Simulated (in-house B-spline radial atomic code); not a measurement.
Configurations of Fm, with energies counted from [Rn] (5f5/2)6 (5f7/2)6 7s2. Computed with an all-electron radial atomic-structure program (B-spline basis): Dirac-Hartree-Fock, average of each configuration as written, Fermi nucleus of rms radius 5.88517 fm. Energies include first-order Breit, QED and recoil terms.

Occupations are held fixed; configurations that lie above the ionisation limit could autoionise.

```tsv
configuration	E - E(ref) (eV)	highest orbital	its <r> (bohr)
[Rn] (5f5/2)5 (5f7/2)7 7s2	2.0534	7s1/2	4.132
[Rn] (5f5/2)4 (5f7/2)8 7s2	3.4746	7s1/2	4.132
[Rn] (5f5/2)6 (5f7/2)5 7s2 (7g7/2)1	6.4517	7g7/2	63.49
[Rn] (5f5/2)5 (5f7/2)6 7s2 (10d5/2)1	8.8186	10d5/2	56.68
[Rn] (5f5/2)4 (5f7/2)7 7s2 (10p1/2)1	10.401	10p1/2	37.35
[Xe] 4f14 5d10 (5f5/2)6 (5f7/2)6 6s2 (6p1/2)2 (6p3/2)3 (6g7/2)1 7s2	25.406	6g7/2	43.99
```

Problem. Order these further configurations by energy, lowest first.
A. [Rn] (5f5/2)5 (5f7/2)7 7s1 (9d5/2)1
B. [Xe] 4f14 5d10 (5f5/2)4 (5f7/2)8 6s2 (6p1/2)2 (6p3/2)3 7s2 (9f7/2)1
C. [Rn] (5f5/2)5 (5f7/2)6 7s2 (9p3/2)1
D. [Xe] 4f14 5d10 (5f5/2)5 (5f7/2)7 6s2 (6p1/2)1 (6p3/2)4 7s2 (7g7/2)1
E. [Xe] 4f14 5d10 (5f5/2)6 (5f7/2)6 6s2 (6p1/2)2 (6p3/2)3 7s2 (8f5/2)1

Solution. A (6.9264 eV), C (8.3769 eV), E (25.405 eV), B (29.279 eV), D (42.895 eV).

Problem. How far above the reference does [Xe] 4f14 (5d3/2)3 (5d5/2)6 (5f5/2)4 (5f7/2)8 (5g7/2)1 6s2 6p6 7s2 lie?

Solution. 159.55 eV; its least bound orbital is 5g7/2 with <r> = 27.5 bohr.

Problem. How far above the reference does [Xe] 4f14 5d10 (5f5/2)4 (5f7/2)8 6s2 (6p1/2)1 (6p3/2)4 7s2 9s1 lie?

Solution. 43.182 eV; its least bound orbital is 9s1/2 with <r> = 19.22 bohr.

Timing: 13 timed runs behind this took 3.1 to 16 s of wall time each (median 10 s), on one thread (processor not recorded).
